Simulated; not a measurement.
C2H6ClFGe can be A, `FC[CH](Cl)[GeH3]`, or B, `C[CH](Cl)[GeH2][F]`.

Calculated with an electronic-structure code (gas phase, PBE0-D4/def2-TZVP geometries, no zero-point term in ΔE). CBS: MP2 limit from def2 TZ/QZ plus the TZ coupled-cluster correction, frozen cores. Functionals use def2-TZVPP. B3LYP here is the variant with VWN-RPA as its local correlation; programs differ in this. For Ge outer-core shells are correlated without core-valence functions, which leaves a few kJ/mol of doubt a bond. Scalar relativity is left out up to krypton. Each species was taken in one conformer, which may not be the lowest.

A:

Z-matrix (Å, degrees):
```
C
C 1 1.500
F 1 1.379 2 111.3
H 1 1.096 2 109.3 3 -118.7
H 1 1.094 2 111.2 3 120.4
Ge 2 1.979 1 112.3 3 173.3
Cl 2 1.788 1 111.0 3 -65.4
H 2 1.091 1 109.6 3 51.7
H 6 1.540 2 109.1 1 -59.7
H 6 1.531 2 108.0 1 -179.7
H 6 1.534 2 108.5 1 60.1
```

B:

Z-matrix (Å, degrees):
```
C
C 1 1.509
H 1 1.094 2 109.3
H 1 1.092 2 111.0 3 -119.7
H 1 1.092 2 111.4 3 119.6
Cl 2 1.799 1 111.2 3 179.9
Ge 2 1.960 1 114.1 3 -62.2
H 2 1.090 1 111.2 3 62.5
F 7 1.749 2 105.8 1 57.7
H 7 1.533 2 112.5 1 173.5
H 7 1.534 2 110.9 1 -57.3
```

**Question.** Which is lower in electronic energy at CCSD(T)/CBS, and by how much? (Best estimate.)

**Answer.** The calculation gave: B, by 35.8 kcal/mol.

**Question.** Give E(B) − E(A) in kcal/mol with PBE-D4, ωB97M-V, r2SCAN-D4, B3LYP, MP2/def2-TZVPP, HF/def2-TZVPP, CCSD/def2-TZVPP. (Estimate.)

**Answer.** The calculation gave: PBE-D4 -33.7, ωB97M-V -34.9, r2SCAN-D4 -35.2, B3LYP -35.0, MP2/def2-TZVPP -37.6, HF/def2-TZVPP -36.2, CCSD/def2-TZVPP -35.4. None reverses the order clearly.

Largest T1 diagnostic: 0.011.

Wall-clock times of runs on species here (11 atoms): CCSD(T)/def2-TZVPP single point (2 runs), 3.8 to 4.3 s each on one NVIDIA H100 GPU, with 2 threads; PBE0-D4/def2-TZVPP single point (2 runs), 6.5 s each on 2 threads; r2SCAN-D4/def2-TZVPP single point (2 runs), 8 to 9 s each on 2 threads; wB97M-V/def2-TZVPP single point (2 runs), 21 s each on 2 threads. The processor was AMD EPYC 7R13. The hosts and some GPUs were shared with other jobs. The program was a development build.
